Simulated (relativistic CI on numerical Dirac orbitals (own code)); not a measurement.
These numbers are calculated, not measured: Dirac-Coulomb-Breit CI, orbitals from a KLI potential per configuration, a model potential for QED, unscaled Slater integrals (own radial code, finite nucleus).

The strongest absorption lines from the ground level of an ion, among the configurations computed and to levels below about 638 eV (vacuum wavelength in Å, gf): 21.872 (3.7), 21.961 (1.9), 21.964 (1.1), 22.095 (8.2), 22.109 (0.82), 22.198 (0.7), 22.484 (8.1), 29.422 (1).

(1) Which ion is it?
A. Ds70+
B. Cf56+
C. Ds68+
D. Rf62+

## Answers

(1) C. Ds68+ has 42 electrons and the ground level 4s2 4p6 4d6 3F_4; the strongest line goes to 4s2 4p6 4d5 4f 3F°_4. The pattern of lines fixes the number of electrons, and along that sequence the line energies rise steadily with the charge (about as its square where n changes within one kind of shell, about linearly where n is kept but much faster in heavy ions where fine structure, which grows about as Z⁴, sets the gap, and irregularly where shells cross), which fixes Z. Configurations outside the model, such as inner-shell arrays, can give stronger lines. At this charge energies of transitions that change n are usually good to better than 1 %, and those within a shell (Δn = 0) to a few per cent.

LS names give the leading component of a level, which can be under half, so a name can repeat, a term be missing and a line seem to break the LS rules.

Run time: the run behind this took 2.1 s of wall time on one thread (processor not recorded).
